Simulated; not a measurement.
Fl, configuration [Rn] 5f14 6d10 7s2 7p2 (a chosen configuration; the ground configuration is not known).

All-electron calculation, scalar-relativistic Kohn-Sham, r2SCAN, spin-unpolarised, spherical densities, finite nucleus; meta-GGA in the generalised Kohn-Sham scheme; Fermi nuclear charge, rms radius 6.1 fm (estimated from 0.836 A^(1/3) + 0.57 fm). Program: a radial shooting solver on a logarithmic mesh with Libxc functionals.

Energy parts (eV):
part                       energy
total                 -1339814.60
kinetic                1802603.61
electron-nucleus      -3596829.41
Hartree                 473610.53
exchange-correlation    -19199.33

Orbitals (lengths in bohr, moments of r in powers of bohr):
| orbital | occ. | eigenvalue (eV) | <r^2> |
|---|---|---|---|
| 1s | 2 | -202026.8 | 0.0001318 |
| 2s | 2 | -41551.05 | 0.001910 |
| 2p | 6 | -30792.62 | 0.002035 |
| 3s | 2 | -11208.58 | 0.01248 |
| 3p | 6 | -8340.794 | 0.01525 |
| 3d | 10 | -6661.470 | 0.01311 |
| 4s | 2 | -3242.512 | 0.05571 |
| 4p | 6 | -2314.123 | 0.07141 |
| 4d | 10 | -1673.149 | 0.07724 |
| 4f | 14 | -1088.024 | 0.06958 |
| 5s | 2 | -858.7886 | 0.2149 |
| 5p | 6 | -550.7892 | 0.2902 |
| 5d | 10 | -315.2426 | 0.3701 |
| 5f | 14 | -100.0348 | 0.5240 |
| 6s | 2 | -164.6390 | 0.8747 |
| 6p | 6 | -79.3949 | 1.375 |
| 6d | 10 | -17.8063 | 2.739 |
| 7s | 2 | -16.0353 | 5.311 |
| 7p | 2 | -3.1902 | 14.95 |

The highest occupied level is 7p at -3.190 eV. The electron density at the nucleus is 4.886e+07 e/bohr^3 (large components only).

The run behind this took 0.17 s (wall time) on one thread (processor not recorded).
